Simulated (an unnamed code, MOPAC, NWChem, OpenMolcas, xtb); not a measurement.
SiCNCl2 (SMILES N#C[Si](Cl)Cl): methods side by side

SiCNCl2, doublet, SMILES `N#C[Si](Cl)Cl`. Each level relaxes the structure for itself.

Quantity: the highest harmonic wavenumber at each level's own minimum, in cm⁻¹. The values are calculated.

```json
{"level": "MNDOD", "kind": "semi-empirical", "program": "MOPAC", "value (cm⁻¹)": "2457"}
{"level": "PM6-D3", "kind": "semi-empirical", "program": "MOPAC", "value (cm⁻¹)": "2299"}
{"level": "PM6-DH+", "kind": "semi-empirical", "program": "MOPAC", "value (cm⁻¹)": "2299"}
{"level": "GFN2-xTB", "kind": "semi-empirical", "program": "xtb", "value (cm⁻¹)": "2263"}
{"level": "UHF/3-21G", "kind": "Hartree–Fock", "program": "OpenMolcas", "value (cm⁻¹)": "2379"}
{"level": "UHF/6-31G* (spherical functions)", "kind": "Hartree–Fock", "program": "NWChem", "value (cm⁻¹)": "2490"}
{"level": "UHF/6-31G* (Cartesian functions)", "kind": "Hartree–Fock", "program": "OpenMolcas", "value (cm⁻¹)": "2490"}
{"level": "UPBE-D3(BJ)/def2-SVP", "kind": "GGA", "program": "NWChem", "value (cm⁻¹)": "2209"}
{"level": "UPBE0-D4/def2-TZVP", "kind": "global hybrid", "program": "unnamed code", "value (cm⁻¹)": "2310"}
```

Harmonic and unscaled. The values span 2209 to 2490 cm⁻¹.
